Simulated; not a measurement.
Correlation energies from several functionals, in hartree. Species: Kr3+ [Ar] 3d10 4s2 4p3; Ce4+ [Xe]; Ag19+ [Ar] 3d10. Calculated with a radial shooting solver on a logarithmic mesh with Libxc functionals: non-relativistic Kohn-Sham, PBE, spin-polarised, spherical densities, point nucleus. Every spin shell is full or empty, so the densities are truly spherical. Functionals are evaluated on that one density, not self-consistently.

functional     Kr3+     Ce4+    Ag19+
PW92        -3.0856  -5.4023  -3.1404
VWN5        -3.1004  -5.4252  -3.1535
PZ          -3.0796  -5.4033  -3.1444
Chachiyo    -3.0401  -5.3361  -3.1104
PBE         -1.6290  -3.0244  -1.5683
LYP         -1.6224  -2.8308  -1.5061
AM05        -2.8541  -5.0455  -2.9160
OP (B88)    -1.5618  -2.7623  -1.5071
revTPSS     -1.6551  -3.0583  -1.5852
SCAN        -1.6334  -3.0152  -1.5432

Timing: 3 timed runs behind this took 0.15 to 0.2 s of wall time each, on one thread of AMD EPYC 7R43. The hosts were shared with other jobs.
